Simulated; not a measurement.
Two members of one family (Same ligands, another metal), computed with an electronic-structure code in the gas phase; def2 core potentials for Hf, Zr, no spin–orbit coupling. The two geometries come from different levels. Binding counts from free atoms in the multiplicity of their measured ground term, without zero-point energy. Names give formal oxidation states. A dash marks a value that wasn't run or was left out as unsound. The structures are stationary points that may keep the symmetry of their start. Remarks come from the PBE and PBE0 runs and from stability tests at other levels; not every state was tested. HOMO above LUMO (over both spins in singlets and doublets, within one spin in higher multiplets; at PBE or PBE0), or a gap under 0.15 eV within one spin, warns that the state may not be the lowest or that an electron is smeared out.

First: HfCp(SMe)3 (singlet, charge 0, r2SCAN-D4/def2-SVP geometry).

```xyz
26

Hf    0.061    0.607   -0.261
C    -1.024   -1.298    1.012
C     0.278   -1.127    1.553
C     1.221   -1.480    0.545
C     0.502   -1.861   -0.617
C    -0.887   -1.742   -0.331
H    -1.963   -1.103    1.532
H     0.516   -0.799    2.565
H     2.307   -1.452    0.653
H     0.932   -2.186   -1.565
H    -1.700   -1.957   -1.026
S     1.273    2.241    1.094
C     0.714    2.085    2.834
H     0.806    3.076    3.301
H     1.356    1.379    3.381
H    -0.336    1.765    2.901
S    -2.131    1.677   -0.418
C    -3.414    0.508   -1.001
H    -3.148    0.085   -1.979
H    -4.352    1.071   -1.106
H    -3.571   -0.303   -0.275
S     1.050    1.009   -2.459
C     2.629    0.084   -2.555
H     3.336    0.693   -3.138
H     2.476   -0.873   -3.076
H     3.069   -0.098   -1.564
```

```csv
level,HOMO (eV),LUMO (eV),gap (eV),vertical IE (eV),vertical triplet (eV),binding per atom (eV)
PBE-D4/def2-SVP,-5.50,-2.17,3.33,–,–,4.48
PBE-D4/def2-TZVP,-5.53,-2.21,3.32,7.69,3.26,4.45
PBE0-D4/def2-SVP,-6.63,-1.46,5.17,–,–,4.41
PBE0-D4/def2-TZVP,-6.61,-1.45,5.17,8.08,3.60,4.38
BHLYP-D4/def2-TZVP,-7.57,-0.51,7.06,–,–,4.20
```

Metal–donor distances: 5 × C 2.52 to 2.53 Å, 3 × S 2.44 Å. Remarks: gap within one spin near zero at PBE or PBE0 (+1 doublet), gap within one spin near zero at PBE or PBE0 (triplet).

Second: ZrCp(SMe)3 (singlet, charge 0, PBE-D4/def2-SVP geometry).

```xyz
26

Zr   -0.609    0.075    0.226
C     1.310   -0.814   -1.161
C     1.676   -0.964    0.209
C     1.831    0.343    0.767
C     1.556    1.297   -0.254
C     1.224    0.581   -1.444
H     1.110   -1.629   -1.868
H     1.831   -1.912    0.738
H     2.107    0.564    1.808
H     1.585    2.388   -0.150
H     0.957    1.031   -2.408
S    -1.296   -1.428    2.031
C    -0.677   -3.118    1.653
H    -1.377   -3.842    2.116
H     0.329   -3.269    2.095
H    -0.643   -3.310    0.563
S    -2.155   -0.652   -1.526
C    -1.637   -0.139   -3.210
H    -1.526    0.960   -3.277
H    -2.425   -0.459   -3.918
H    -0.685   -0.627   -3.500
S    -1.536    2.195    1.018
C    -0.403    3.045    2.188
H    -0.783    2.900    3.217
H    -0.398    4.127    1.955
H     0.632    2.657    2.134
```

Estimate the same table for the second.


| level | HOMO (eV) | LUMO (eV) | gap (eV) | vertical IE (eV) | vertical triplet (eV) | binding per atom (eV) |
| --- | --- | --- | --- | --- | --- | --- |
| PBE-D4/def2-SVP | -5.46 | -2.36 | 3.10 | – | – | – |
| PBE-D4/def2-TZVP | -5.52 | -2.44 | 3.08 | 7.68 | 3.04 | – |
| PBE0-D4/def2-SVP | -6.57 | -1.67 | 4.91 | – | – | 4.42 |
| PBE0-D4/def2-TZVP | -6.59 | -1.70 | 4.89 | 8.05 | 3.30 | 4.38 |
| BHLYP-D4/def2-TZVP | -7.54 | -0.79 | 6.75 | 8.17 | – | 4.19 |

Metal–donor distances: 5 × C 2.51 to 2.53 Å, 3 × S 2.45 Å. Remarks: gap within one spin near zero at PBE or PBE0 (+1 doublet), gap within one spin near zero at PBE or PBE0 (triplet).

Wall-clock times with 26 atoms in the input: PBE-D4/def2-SVP single point (2 runs), 2 to 4.8 s each; BHLYP-D4/def2-TZVP single point (4 runs), 4.1 to 6 s each; PBE-D4/def2-TZVP single point (7 runs), 2.9 to 12 s each; PBE0-D4/def2-SVP single point (2 runs), 2 to 8 s each; PBE0-D4/def2-TZVP single point (7 runs), 3.9 to 16 s each; PBE-D4/def2-SVP relaxation, 37 s; r2SCAN-D4/def2-SVP relaxation, 1.9 min. They ran on one NVIDIA H100 GPU, with 2 threads of AMD EPYC 7R13. Launch command of the longest: `dft run in.yaml --threads 2 --pin off --events-out ev --progress --plain --max-ram 31744MiB --backend cuda --devices 0, --max-vram 18GiB`. This isn't a like-for-like benchmark. The hosts and some GPUs were shared, and the program was a development build.
